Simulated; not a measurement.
Consider the formal exchange of groups at the Al–O bond: `[AlH2][O][SiH3]` + `C1[SiH2][SiH2]1` → `[AlH2][SiH]1C[SiH2]1` + `O[SiH3]`.

Program: an electronic-structure code. Geometries: PBE0-D4/def2-TZVP. ΔE: electronic, gas phase. CCSD(T)/CBS is the MP2 limit (def2-TZVPP, def2-QZVPP) plus CCSD(T) − MP2 in def2-TZVPP, frozen cores. DFT in def2-TZVPP. B3LYP here is the variant with VWN-RPA as its local correlation; programs differ in this.

```
         level  ΔE (kcal/mol)
         B3LYP           29.9
     CAM-B3LYP           32.7
MP2/def2-TZVPP           28.0
  HF/CBS(def2)           41.1
```

(1) What does CCSD(T)/CBS give? (Best estimate.)

Largest T1 diagnostic among the species: 0.015.

## Answers

(1) The program gave: +26.6 kcal/mol. The listed levels differ from it by 3.3, 6.1, 1.4, 14.5 kcal/mol.

From r2SCAN to r2SCAN0 (25 % exact exchange), in def2-TZVPP and without D4, ΔE moves by +1.4 kcal/mol. Leaving LDA and LC-ωPBE aside and taking each functional with its dispersion term where it has one, the values, not all of them listed here, spread over 13.3 kcal/mol, from PBE-D4 to BHLYP-D4. LDA lies −1.6 kcal/mol from PBE without D4.

CCSD(T)/CBS has its own doubt, a few kJ/mol and more with outer-core shells, so smaller differences from it don't rank the levels.

Wall times of runs on species here (6 to 11 atoms): PBE-D4/def2-TZVPP single point (4 runs), 0.85 to 7 s each; PBE0-D4/def2-TZVP vibrational analysis (4 runs), 22 s to 6.6 min each. They ran on 2 to 4 threads of various AMD EPYC and Intel Xeon processors (where recorded). Some hosts were shared with other jobs. The program was a development build.
